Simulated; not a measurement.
Question: All-electron atom: Es92+ in [He] 2s2 2p3. Method: scalar-relativistic Kohn-Sham, SCAN, spin-polarised, spherical densities, finite nucleus; open shells are filled with parallel spins first (spin-orbit coupling, left out, can overturn this in heavy ions); meta-GGA in the generalised Kohn-Sham scheme; Fermi nuclear charge, rms radius 5.85 fm (estimated from 0.836 A^(1/3) + 0.57 fm); computed with a radial shooting solver on a logarithmic mesh with Libxc functionals. Some entries of the table are withheld. Estimate them.

| orbital | occ. | eigenvalue (Ry) | <1/r> (bohr^-1) |
|---|---|---|---|
| 1s up | 1 | -11098.31 | 141.0 |
| 1s down | 1 | -11090.50 | 141.1 |
| 2s up | 1 | (1) | 34.17 |
| 2s down | 1 | (2) | 34.07 |
| 2p up | 3 | -2385.681 | 27.31 |

Answer: 
(1) 2s up eigenvalue (Ry): -2760.058
(2) 2s down eigenvalue (Ry): -2746.698

The run behind this needed 0.14 s (wall time) on one thread (processor not recorded).
